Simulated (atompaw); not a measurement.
## Er (Z = 68): PAW (atompaw) pseudisation with PBE, scalar-relativistic reference atom.

Input for atompaw 4.2.0.5:

```
Er 68
GGA-PBE scalarrelativistic loggrid 2001 logderivrange -6 5 276
6 6 5 4 0 0
6 1 0
5 2 1
4 3 11
0 0 0
c
c
c
c
v
v
c
c
c
v
v
c
c
v
v
3
2.55 1.90 2.25 1.35
n
n
y
1.35
n
y
2.3
n
custom rrkj gramschmidtortho sinc
4 0.5 troulliermartins
1.95
1.90
2.25
2.55
2.55
2.55
0.75
0.75
PWSCFOUT
UPFDX 0.0125d0 UPFXMIN -7.d0 UPFZMESH 68.d0
END
```

Command:

```bash
atompaw < Er.input > Er.log
```

Resulting log (summary file):

```
[... start of the log left out ...]
         rc =    2.5502484815734632
        irc =         1494
   rc_shape =    1.9039493544018913
    rc_vloc =    2.2565783872270306
    rc_core =    1.3553867174921275
   Vloc: Norm-conserving Troullier-Martins with l= 4;e=   5.0000E-01
   Projector type: RRKJ pseudization + Gram-Schmidt ortho.
   Sinc^2 compensation charge shape zeroed at   1.9039E+00

 Number of basis functions     8
 No.   n  nodes  l      Energy         Cp coeff         Occ
  1    5    4    0   -0.4117337E+01  0.1000000E+01  0.2000000E+01
  2    6    5    0   -0.3243833E+00  0.1375990E-01  0.2000000E+01
  3    5    3    1   -0.2187238E+01  0.1000000E+01  0.6000000E+01
  4    6    4    1   -0.9802840E-01 -0.6515042E+00  0.0000000E+00
  5    5    2    2   -0.1533098E+00  0.1000000E+01  0.1000000E+01
  6  999    3    2    0.1350000E+01 -0.5829353E+00  0.0000000E+00
  7    4    0    3   -0.6969359E+00  0.1000000E+01  0.1100000E+02
  8  999    1    3    0.2300000E+01  0.1343861E-01  0.0000000E+00

 Eigenvalues of overlap operator (in the basis of projectors):
    1       -3.23677895E-01
    2        5.99417737E-02
    3        1.46783872E-01
    4        5.00585796E-01
    5        1.52591847E+00
    6        1.29346366E+01
    7        1.81734487E+01
    8        2.55862400E+01

The overlap operator has at least one negative eigenvalue!
It might be not positive definite...
Program is stopping.
This probably means that your projectors are too similar
or that your PAW basis is incomplete.
Advice: try to change your input parameters (f.i. : reference energies).
```

The run stopped because the overlap operator built from these waves and projectors is not positive definite.

The run took about 23 s on one core of a shared server CPU.
